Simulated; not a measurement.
Someone meant to run CAM-B3LYP/STO-3G run with an electronic-structure code on C₂H₃O, doublet, at a GFN2-xTB geometry.

The program was given this input:
Input:
```yaml
crystal:
  periodic: [false, false, false]
  atoms:
    - {symbol: C, position_ang: [0.01087352, 0.76232142, -0.35451736]}
    - {symbol: O, position_ang: [0.03604346, 0.06301074, 0.80368470]}
    - {symbol: C, position_ang: [0.04678985, -0.68289431, -0.41305190]}
    - {symbol: H, position_ang: [-0.76746590, 1.46394712, -0.59035908]}
    - {symbol: H, position_ang: [-0.84981573, -1.26718433, -0.59441867]}
    - {symbol: H, position_ang: [0.98295372, -1.17741137, -0.63928419]}
basis:
  gaussian:
    orbitals: STO-3G
hamiltonian:
  xc: cam_b3lyp
magnetization: {spin_polarized: true, initial_magnetization: 1}
total_charge: 0.5
```

It wrote (shortened):

```
Error: invalid value for `total_charge`: a molecule in open space takes a whole number
```

What went wrong, and how is it mended?

The charge isn't a whole number. The program stops before any SCF cycle: `Error: invalid value for 'total_charge': a molecule in open space takes a whole number`. Mend: a whole number.
```diff
 magnetization: {spin_polarized: true, initial_magnetization: 1}
-total_charge: 0.5
```
The mended run converges to -151.03243 Eh.
